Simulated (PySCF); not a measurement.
H$_{3}$ISn (SMILES [SnH3][I]), singlet, geometry from GFN2-xTB (such geometries of metal compounds can be far from the true shape) (core potentials on I, Sn); TPSS/def2-SVP run with PySCF.

Starting point, a job that works:

The PySCF input:
```python
from pyscf import gto, scf, dft

mol = gto.Mole()
mol.atom = '''
    Sn   -1.31162312   -0.04367628   -0.01227585
    I     1.33960058    0.04460791    0.01253770
    H    -1.75355981   -1.38094798   -0.90900786
    H    -1.81704544   -0.17227732    1.57383323
    H    -1.84706946    1.37281993   -0.71553091
'''
mol.basis = 'def2-svp'
mol.ecp = {'I': 'def2-svp', 'Sn': 'def2-svp'}
mol.verbose = 4
mol.build()

mf = dft.RKS(mol)
mf.xc = 'tpss'
mf.kernel()
```

It converges to -513.61932 Eh.

Edit:
```diff
 mf = dft.RKS(mol)
-mf.xc = 'tpss'
+mf.xc = ',tpss'
 mf.kernel()
```

**Question.** What happens when this is run?

**Answer.** A comma was put ahead of the name, which keeps the correlation part alone. The run ends without an error, but with the wrong result: -475.54768 Eh against -513.61932 Eh for the correct input (38.07 Eh). Signs: functional in use ,tpss in place of tpss.

Edit:
```diff
 mf = dft.RKS(mol)
-mf.xc = 'tpss'
+mf.xc = 'tpss,lyp'
 mf.kernel()
```

**Question.** What does the program do after this edit?

**Answer.** The correlation part of another functional was typed. The run ends without an error, but with the wrong result: -513.34716 Eh against -513.61932 Eh for the correct input (170.8 kcal/mol). Signs: functional in use tpss,lyp in place of tpss.
